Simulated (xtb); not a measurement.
F4Te (SMILES F[Te](F)(F)F), singlet, geometry from GFN2-xTB, atoms displaced at random by about 0.06 Å a coordinate; GFN2-xTB (xtb).

Starting point, a job that works:

xtb was given this input:
```
$ xtb mol.xyz --gfn 2 --chrg 0 --uhf 0 --opt --json

# file mol.xyz
5

Te    -0.01586967    -0.07279323     0.33566317
F      1.12636168     1.50762165    -0.52564522
F      1.46075636    -0.95153186    -0.47806636
F     -1.08289805    -1.42529643    -0.55570235
F     -1.46487514     0.97772988    -0.56524272
```

It converges to -22.10674 Eh, at a square pyramid with four equal Te–F bonds (gas-phase TeF4 itself has a see-saw shape).

Edit:
```diff
-$ xtb mol.xyz --gfn 2 --chrg 0 --uhf 0 --opt --json
+$ xtb mol.xyz --gfn 3 --chrg 0 --uhf 0 --opt --json
```

### Question
Predict the outcome of the edited job.

### Answer
--gfn 3 names no method. The program accepts it and gives the same energy as the correct input, -22.10674 Eh, so here the slip does no harm.

Edit:
```diff
-$ xtb mol.xyz --gfn 2 --chrg 0 --uhf 0 --opt --json
+$ xtb mol.xyz --gfn 2 --chrg 0 --uhf 0 --opt --solvent --json
```

### Question
What does the program do after this edit?

### Answer
An option is misspelt. The program ignores the option; the run is otherwise unchanged.

Edit:
```diff
-$ xtb mol.xyz --gfn 2 --chrg 0 --uhf 0 --opt --json
+$ xtb mol.xyz --gfn 2 --chrg 0 --uhf 0 --opt --cycles 2 --json
```

### Question
Predict the outcome of the edited job.

### Answer
--cycles 2 stops the optimiser early. The run doesn't converge: `*** FAILED TO CONVERGE GEOMETRY OPTIMIZATION IN 2 ITERATIONS ***`.
